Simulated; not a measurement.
Geometry (Å), basis def2-TZVP:
```xyz
6

B     -1.25235    -0.14764    -0.37818
H     -1.98649    -0.58966     0.49743
H     -1.47951     1.04093    -0.60264
H     -1.38937    -0.83116    -1.38568
O      1.18648     0.40034     0.32488
C      0.27088    -0.34744     0.13045
```

Output of a run of the program:

```
WARN dft: RAYON_NUM_THREADS=1 ignored (pool sized by the plan → 1); use --threads N
Functional definition: PBE0
integrals: 0.02 GiB planned
632 factors; their error is unknown
mean field: 0.35 GiB planned
mean field evaluation 1: about -3802.8255 eV, gradient 2.1e1 eV
mean field evaluation 2: about -3800.6236 eV, gradient 3.3e1 eV
mean field evaluation 4: about -3805.5949 eV, gradient 2.6e0 eV
mean field evaluation 8: about -3805.6232 eV, gradient 6.2e-2 eV
mean field evaluation 16: about -3805.6317 eV, gradient 7.6e-5 eV
mean field -3805.63170702 eV, -139.8543856830 hartree, gradient 7.6e-5 eV, S^2 0.753396; 1 other end points of the search recorded, 0 dependent functions left out
reference -3805.63173763 eV, -139.8543868081 hartree; 12, 11 occupied and 99, 100 virtual orbitals, 632 factors
Total energy: -3805.63173763 eV, -139.8543868081 hartree
```

### Question
Write an input that produces this run.

### Answer
One answer among several that fit: 
Input:
```yaml
crystal:
  periodic: [false, false, false]
  atoms:
    - {symbol: B, position_ang: [-1.25234979, -0.14763825, -0.37817777]}
    - {symbol: H, position_ang: [-1.98649362, -0.58966305, 0.49743172]}
    - {symbol: H, position_ang: [-1.47951437, 1.04092505, -0.60263653]}
    - {symbol: H, position_ang: [-1.38937100, -0.83116167, -1.38568259]}
    - {symbol: O, position_ang: [1.18648074, 0.40034332, 0.32488316]}
    - {symbol: C, position_ang: [0.27088034, -0.34744261, 0.13045182]}
basis:
  gaussian:
    orbitals: def2-TZVP
hamiltonian:
  xc: {name: PBE0}
total_charge: -1
magnetization: {spin_polarized: true, initial_magnetization: 1}
```
